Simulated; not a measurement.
Q: The table gives one normalised radial function P(r) = r R(r) of Ac61+ in [Ar] 3d10 (r in bohr). Calculated with a radial shooting solver on a logarithmic mesh with Libxc functionals: scalar-relativistic Kohn-Sham, LB94 model potential, spin-polarised, spherical densities, finite nucleus; Fermi nuclear charge, rms radius 5.6697 fm.

r              P
0.0008699  0.0281
0.00108    0.0398
0.00134    0.0563
0.001663   0.0797
0.002064   0.1127
0.002562   0.1589
0.003179   0.2237
0.003946   0.3135
0.004897   0.4372
0.006078   0.6052
0.007543   0.8296
0.009362   1.1227
0.01162    1.4941
0.01442    1.9462
0.0179     2.4670
0.02221    3.0220
0.02757    3.5474
0.03421    3.9492
0.04246    4.1170
0.0527     3.9568
0.06541    3.4394
0.08118    2.6416
0.1007     1.7429
0.125      0.9549
0.1552     0.4166
0.1926     0.1374
0.239      0.0321
0.2967     0.0049
0.3682     0.0004
0.457      0.0000

Which n and l does it have? It may be an empty orbital.

A: n = 2, l = 1: the number of nodes gives n - l - 1 = 0, the rise at small r (about r^(l+1), flatter next to the nucleus through relativity) gives l, and the extent must fit the shell. The curve is that of 2p. 2p: eigenvalue -20414 eV, 0 radial nodes, <r> = 0.0553 bohr, 90 % of the charge inside 0.0904 bohr.

Cost: the calculation behind this took 0.16 s of wall time on one thread (processor not recorded).
